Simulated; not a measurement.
Reaction (ligand exchange at the Si–C bond): `CC[SiH2]C#N` + H–F → `CC[SiH2]F` + `C#N`

Computed with an electronic-structure code on PBE0-D4/def2-TZVP structures; ΔE is electronic, products minus reactants. CCSD(T)/CBS adds triple-zeta CCSD(T) − MP2 to the extrapolated MP2 energy (def2 sets, frozen cores). This one scheme is used for every species. Functionals use def2-TZVPP. Each species was taken in one conformer, which may not be the lowest.

```csv
species,BLYP-D4 energy (Eh)
`CC[SiH2]C#N`,-462.79237
H–F,-100.48156
`CC[SiH2]F`,-469.86284
`C#N`,-93.44505
```

Problem. Work out ΔE.

Solution. ΔE = (-469.86284) + (-93.44505) − (-462.79237) − (-100.48156) = -0.03396 Eh = -89.2 kJ/mol. CCSD(T)/CBS gives -86.8 kJ/mol.

Largest T1 diagnostic among the species: 0.014.

The D4 term adds +5.7 kJ/mol with B3LYP and +3.3 kJ/mol with PBE0; it sums over pairs of atoms, weighted by their polarisabilities, and B3LYP, whose exchange is more repulsive, gets the larger term. In def2-TZVPP, CCSD(T) changes the Hartree–Fock value by +19.2 kJ/mol (the triples alone add +3.4 kJ/mol) and MP2 changes it by +21.8 kJ/mol.

B3LYP here is the variant with VWN-RPA as its local correlation; programs differ in this.

Wall-clock times of runs on species here: PBE0-D4/def2-TZVP vibrational analysis (4 runs), 1.2 s to 2.6 min each. They ran on 2 to 4 threads of AMD EPYC 7R13 (where recorded), plus one NVIDIA H100 GPU for one of the runs. Some shared hosts and GPUs; development build.
